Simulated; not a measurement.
Values are calculated unless marked as measured or tabulated.
Correlation energies from several functionals, in hartree. Species: Mc [Rn] 5f14 6d10 7s2 7p3; Mo [Kr] 4d5 5s1; Rn [Rn]. Level of theory: non-relativistic Kohn-Sham, r2SCAN, spin-polarised, spherical densities, point nucleus; meta-GGA in the generalised Kohn-Sham scheme (a radial shooting solver on a logarithmic mesh with Libxc functionals). Every spin shell is full or empty, so the densities are truly spherical. Functionals are evaluated on that one density, not self-consistently.

| functional | Mc | Mo | Rn |
|---|---|---|---|
| PW92 | -12.517 | -3.8160 | -8.9915 |
| VWN5 | -12.565 | -3.8336 | -9.0270 |
| Wigner | -6.1781 | -2.0735 | -4.6461 |
| Chachiyo | -12.395 | -3.7600 | -8.8947 |
| PBEsol | -8.4614 | -2.3706 | -5.9537 |
| LYP | -6.3898 | -1.9999 | -4.6678 |
| P86 | -8.5179 | -2.3643 | -5.9846 |
| revTPSS | -7.6651 | -2.1075 | -5.3689 |

Cost: 3 timed runs behind this needed 0.27 to 0.49 s of wall time each, on one thread (processor not recorded).
